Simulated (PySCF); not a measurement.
Isomers of C3H8OSi, one GFN2-xTB conformer each. Single-point energies are computed at PBE0/pcSseg-1 (PySCF, gas phase, no added dispersion term), electronic only.

Task: Rank them by PBE0/pcSseg-1 energy, lowest first (kJ/mol).
A. `[CH2:1]=[C:2]([CH3:3])[O:4][SiH3:5]` with C1–C2–O4–Si5 1°
B. `[SiH3:1][CH2:2][C@H:3]1[CH2:4][O:5]1` with Si1–C2–C3–C4 85°
C. `[OH:1][SiH2:2][CH:3]1[CH2:4][CH2:5]1` with H–O1–Si2–C3 -49°, O1–Si2–C3–C4 -66°

Result: C (0.0), A (28.7), B (154.7).

As drawn, the lowest has an O–H bond and an Si–O bond, which the highest lacks. GFN2-xTB itself gives, in the same order: 42.5, 0.0, 176.2. GFN2-xTB puts C=C(C)O[SiH3] lowest instead; measured from each level's own lowest isomer, the values differ by up to 42.5 kJ/mol (O[SiH2]C1CC1: 42.5 against 0.0).

Task: Which frontier levels, dipoles and rotational constants go with these structures?

Result: 
| SMILES | HOMO (eV, PBE0/pcSseg-1) | LUMO (eV) | dipole (D) | A, B, C (MHz) |
| --- | --- | --- | --- | --- |
| O[SiH2]C1CC1 | -7.97 | 0.72 | 1.83 | 9209, 2373, 2100 |
| C=C(C)O[SiH3] | -6.81 | 0.40 | 0.12 | 8761, 2408, 1953 |
| [SiH3]C[C@H]1CO1 | -7.74 | 0.80 | 1.53 | 11320, 1981, 1835 |

Cost: 3 timed runs behind this (PBE0/pcSseg-1 NMR shielding; inputs of 13 atoms) took 11 to 37 s of wall time each, on one thread of various Arm Neoverse and Intel Xeon processors. The hosts were shared, so the times are rough.
